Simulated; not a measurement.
Isolated molecules relaxed with PBE0-D4/def2-TZVP; ΔE leaves out vibrations. CCSD(T)/CBS is the MP2 limit (def2-TZVPP, def2-QZVPP) plus CCSD(T) − MP2 in def2-TZVPP, frozen cores. This one scheme is used for every species. DFT in def2-TZVPP. B3LYP here is the variant with VWN-RPA as its local correlation; programs differ in this. def2 core potentials past Kr. For In outer-core shells are correlated without core-valence functions, which leaves a few kJ/mol of doubt a bond. Each species was taken in one conformer, which may not be the lowest. Close contacts that the SMILES don't draw, and that count in the energies: In···F 2.49 Å in `CC(F)[SiH2][CH2][InH2]`.

`CC(F)[SiH2][CH2][InH2]` + BH₃ → `B[SiH2][CH2][InH2]` + `CCF`  (formal exchange of groups at the Si–C bond)

```
             level  ΔE (kcal/mol)  difference from CCSD(T)/CBS
         r2SCAN-D4            6.2                         -1.1
           PBE0-D4            4.3                         -3.0
           ωB97M-V            8.3                          1.0
            B2PLYP            6.3                         -1.0
               PBE            2.0                         -5.3
            r2SCAN            5.6                         -1.7
             B3LYP            4.3                         -3.0
    MP2/def2-TZVPP            8.5                          1.2
SCS-MP2/def2-TZVPP            8.0                          0.7
   CCSD/def2-TZVPP            6.4                         -0.9
CCSD(T)/def2-TZVPP            6.9                         -0.4
     HF/def2-QZVPP            5.7                         -1.6
    MP2/def2-QZVPP            8.7                          1.4
SCS-MP2/def2-QZVPP            8.1                          0.8
      HF/CBS(def2)            5.7                         -1.6
    CCSD/CBS(def2)            6.8                         -0.5
       CCSD(T)/CBS            7.3                            0
```

Largest T1 diagnostic among the species: 0.013.

In def2-TZVPP, CCSD(T) changes the Hartree–Fock value by +1.3 kcal/mol (the triples alone add +0.5 kcal/mol) and MP2 changes it by +2.8 kcal/mol. The D4 term adds +2.8 kcal/mol with B3LYP and +1.6 kcal/mol with PBE0; it sums over pairs of atoms, weighted by their polarisabilities, and B3LYP, whose exchange is more repulsive, gets the larger term.

CCSD(T)/CBS has its own doubt, a few kJ/mol and more with outer-core shells, so smaller differences from it don't rank the levels.

Wall times of runs on species here (4 to 16 atoms): PBE0-D4/def2-TZVPP single point (4 runs), 0.45 to 3.1 s each on 2 to 4 threads, plus one NVIDIA H100 GPU for one of the runs; CCSD(T)/def2-QZVPP single point, 4.6 s on 2 threads; MP2/def2-QZVPP single point (3 runs), 4.7 to 21 s each on 2 to 4 threads, plus one NVIDIA H100 GPU for one of the runs; PBE0-D4/def2-TZVP vibrational analysis (3 runs), 3.5 s to 1.9 min each on 2 threads, plus one NVIDIA H100 GPU for one of the runs. They ran on AMD EPYC 7B13 or AMD EPYC 7R13 (where recorded). Some hosts and some GPUs were shared, so the times are rough. The program was a development build.
